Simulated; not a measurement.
System: C4H13NSi (charge 0, singlet). 
Structure (B3LYP-D3(BJ)/def2-TZVP minimum search):
SMILES: CC(C)(C)N[SiH3]
```xyz
19

C     -1.4149    -0.4930     1.1994
C     -0.8077    -0.0181    -0.1297
C     -1.7946     0.9058    -0.8489
C     -0.4991    -1.2266    -1.0159
N      0.4354     0.7313     0.1087
Si     2.0235     0.1027     0.3213
H     -1.6347     0.3606     1.8442
H     -0.7170    -1.1444     1.7278
H     -2.3443    -1.0440     1.0380
H     -1.3785     1.2406    -1.7997
H     -2.0083     1.7885    -0.2407
H     -2.7407     0.3960    -1.0400
H     -0.0580    -0.9108    -1.9619
H      0.1944    -1.9144    -0.5258
H     -1.4133    -1.7820    -1.2276
H      0.2623     1.6300     0.5346
H      2.5748    -0.4575    -0.9359
H      2.1304    -0.9778     1.3411
H      2.8539     1.2493     0.7579
```

Wanted: vertical ionisation energy (to the doublet state of charge +1; each state is the SCF solution reached for its spin), in eV. Correlated levels leave the core frozen unless marked. Open shells are spin-unrestricted. No spin-orbit coupling. Non-relativistic. 

| level | program | vertical ionisation energy (eV) |
|---|---|---|
| HF/aug-cc-pV(D+d)Z | unnamed code | 7.53 |
| HF/aug-cc-pV(T+d)Z | unnamed code | 7.55 |
| SVWN5/def2-TZVPD | unnamed code | 8.57 |
| PBE/def2-TZVPD | unnamed code | 8.40 |
| r2SCAN/def2-TZVPD | unnamed code | 8.44 |
| B3LYP/def2-TZVPD | unnamed code | 8.62 |
| PBE0/def2-TZVPD | unnamed code | 8.56 |
| BHLYP/def2-TZVPD | unnamed code | 8.56 |
| CAM-B3LYP/def2-TZVPD | unnamed code | 8.73 |
| wB97M-V/def2-TZVPD | unnamed code | 8.78 |
| wB97X-V/def2-TZVPD | unnamed code | 8.76 |
| B2PLYP/def2-TZVPD | unnamed code | 8.70 |
| MP2/aug-cc-pV(D+d)Z | unnamed code | 8.97 |
| RI-MP2/aug-cc-pV(T+d)Z | unnamed code | 9.14 |
| SCS-MP2/aug-cc-pV(D+d)Z | unnamed code | 8.90 |
| CCSD/aug-cc-pV(D+d)Z | unnamed code | 8.65 |
| CCSD(T)/aug-cc-pV(D+d)Z | unnamed code | 8.70 |
